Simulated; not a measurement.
The hassium ion Hs+ inside a hard spherical wall (all orbitals vanish at R), configuration held at [Rn] 5f14 6d5 7s2 and not refilled when levels cross. Calculated with a radial shooting solver on a logarithmic mesh with Libxc functionals: scalar-relativistic Kohn-Sham, r2SCAN, spin-polarised, spherical densities, finite nucleus; open shells are filled with parallel spins first (spin-orbit coupling, left out, can overturn this in heavy ions); meta-GGA in the generalised Kohn-Sham scheme; Fermi nuclear charge, rms radius 5.97 fm (estimated from 0.836 A^(1/3) + 0.57 fm). Eigenvalues in eV for spin up, with the zero of energy where the potential of the charges vanishes at infinity; a dash marks a level that is unbound or too diffuse for the functional's potential to be trusted. A positive occupied level is held by the wall or, in an anion where self-interaction has pushed it up, behind a barrier. The pressure on the wall is -dE/dV.

R (bohr)  E (hartree)  kinetic (hartree)    e(6p)    e(5f)    e(7s)    e(6d)  e(7p, empty)  e(7d, empty)  pressure (GPa)
free      -42530.3435          54628.423  -59.358  -53.780  -17.041  -15.777        -7.177             -               0
20        -42530.3435          54628.423  -59.358  -53.780  -17.041  -15.777        -7.177             -        < 0.0001
15        -42530.3435          54628.423  -59.358  -53.780  -17.041  -15.777        -7.177             -        < 0.0001
10        -42530.3435          54628.424  -59.358  -53.779  -17.041  -15.776        -7.167        -0.973        0.000316
7         -42530.3416          54628.449  -59.281  -53.701  -16.976  -15.708        -6.844         1.818           0.159
3.5       -42529.4831          54633.469  -52.006  -45.454   -6.457   -8.170        13.341        42.372             296
3         -42528.1573          54639.915  -46.304  -38.682    5.764   -0.934        33.090        71.814            1100
1.5       -42449.9782          54942.872   105.94   85.646   389.24   205.89        511.64        631.70          260000

Cost: 8 timed runs behind this took 0.38 to 0.46 s of wall time each (median 0.43 s), on one thread (processor not recorded).
